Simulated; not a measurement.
Starting geometry of a relaxation: Mo2O3, start arrangement: trapezoid, atoms in the order O-Mo-Mo-O-O.

```xyz
5

O     -2.2375    -0.7787     0.0000
Mo    -1.1188     1.1680     0.0000
Mo     0.0000    -0.7787     0.0000
O      1.1188     1.1680     0.0000
O      2.2375    -0.7787     0.0000
```
Charge 0, spin multiplicity 1.

Level of theory: PBE0-D3(BJ)/def2-TZVP with def2 ECPs, restricted.

After 14 energy evaluations the energy has fallen by 181.9 kcal/mol and the network of the start is kept, and the end is planar, 5 bonds (1 Mo with 2 neighbours, 1 Mo with 3 neighbours, 1 O with 1 neighbour, 2 O with 2 neighbours). The end point (Cs): first-order saddle, 182i cm⁻¹. The lowest imaginary mode moves mainly O5. The symmetry of the start probably held the run here.
Followed downhill from there, the structure relaxes by a further 18.1 kcal/mol and now the bonds are those of the previous point: three-dimensional, 5 bonds (1 Mo with 2 neighbours, 1 Mo with 3 neighbours, 1 O with 1 neighbour, 2 O with 2 neighbours) (now against before: Mo–O 1.69/1.82/1.89/1.91/1.99 against 1.71/1.76/1.88/1.96/2.13 Å; sorted bond angles differing by up to 47°; Mo–O–Mo–O torsions 3/109/115° against 0/180°). The end point (C1): minimum.

Final geometry:
Bonds (Å): O1–Mo2 1.911, O1–Mo3 1.894, Mo2–O4 1.823, Mo3–O4 1.992, Mo3–O5 1.690; angles (°): Mo2–O1–Mo3 71.3, O1–Mo2–O4 112.0, O1–Mo3–O4 105.6, O1–Mo3–O5 111.8, O4–Mo3–O5 104.0, Mo2–O4–Mo3 70.9.

Spin–orbit coupling is left out, which matters for heavy atoms. The multiplicity was held at 1; other spin states were not compared, and one may lie lower. Bonds are judged by distance (1.2 times the sum of covalent radii, 1.32 for bridging hydrogen, 1.5 where pieces are held stiffly; atoms across a flat four-ring of two O, N, S or halogen bridges, and doubly bridged s-block atoms, are not joined).
